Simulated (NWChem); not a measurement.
```json
[
 {"": "A", "SMILES": "S[SiH](S)S", "formula": "SiH4S3", "geometry optimised at": "PBE0/def2-SVP"},
 {"": "B", "SMILES": "[I][ZrH2][I]", "formula": "ZrH2I2", "geometry optimised at": "PBE0/def2-SVP"},
 {"": "C", "SMILES": "[CH3][Al]([OH])[F]", "formula": "CH4AlFO", "geometry optimised at": "PBE0/def2-SVP"},
 {"": "D", "SMILES": "CB(O)F", "formula": "CH4BFO", "geometry optimised at": "PBE0/def2-SVP"}
]
```

Question: Rank by vertical ionisation energy (ΔSCF), lowest first, as NWChem gives it at CAM-B3LYP/def2-SVP; def2 core potentials past Kr. Flexible species stand in one conformer each, which need not be the lowest.

Answer: A (9.64 eV), B (10.19 eV), C (11.45 eV), D (12.53 eV)
